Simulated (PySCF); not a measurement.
Spectrum to structure. Computed with TDDFT CAM-B3LYP/def2-SVPD, vertical, gas phase, core orbitals frozen in the response in PySCF 2.14.0, density-fitted response routines. Geometries: GFN2-xTB, one conformer each.

```json
{"state": "S1", "E (eV)": "5.84", "λ (nm)": "212.3", "f": "0.0001"}
{"state": "S2", "E (eV)": "5.85", "λ (nm)": "211.8", "f": "0.034"}
{"state": "S3", "E (eV)": "6.08", "λ (nm)": "203.9", "f": "0.031"}
{"state": "S4", "E (eV)": "6.12", "λ (nm)": "202.7", "f": "0.065"}
{"state": "S5", "E (eV)": "6.25", "λ (nm)": "198.4", "f": "0.020"}
{"state": "S6", "E (eV)": "6.29", "λ (nm)": "197.3", "f": "0.019"}
{"state": "S7", "E (eV)": "6.53", "λ (nm)": "189.7", "f": "0.0006"}
{"state": "S8", "E (eV)": "6.70", "λ (nm)": "185.1", "f": "0.022"}
```

Triplets computed (Tamm–Dancoff): 4.37, 5.50, 5.58 eV.

Problem. Which candidate is it?
A. `CP1(=S)CC=CC1`
B. `CC(C1CNC1)=S`
C. `C=C[P@H](=S)C[SiH3]`

Solution. A. Its S1, at 5.84 eV, is the highest among the candidates; the nearest of the others has S1 at 5.07 eV. S1 is HOMO-1→LUMO (79%), HOMO-1→LUMO+8 (11%). Löwdin shares by element: HOMO (one of a set within 0.03 eV) sulfur 73%, phosphorus 14%, carbon 9% or more; LUMO carbon 74% or more (atoms not listed hold the other 26%). At the same level the other candidates give, for their lowest levels:
- `C=C[P@H](=S)C[SiH3]`: 5.07 eV (f 0.045); 5.19 eV (f 0.004); 5.88 eV (f 0.003); 6.05 eV (f 0.021); 6.12 eV (f 0.021); T1 4.20 eV; HOMO -7.78, LUMO 0.17 eV
- `CC(=S)C1CNC1`: 2.54 eV (f 0.000); 4.87 eV (f 0.002); 5.57 eV (f 0.317); 6.05 eV (f 0.062); 6.22 eV (f 0.002); T1 2.10 eV; HOMO -7.55, LUMO -0.78 eV

Cost: 3 timed runs behind this (TDDFT CAM-B3LYP/def2-SVPD; inputs of 15 to 16 atoms) took 51 s to 2 min of wall time each, on one thread of Arm Neoverse V1 or Intel Xeon at 2.5 GHz (where recorded). Some hosts were shared with other jobs, which can slow a run.
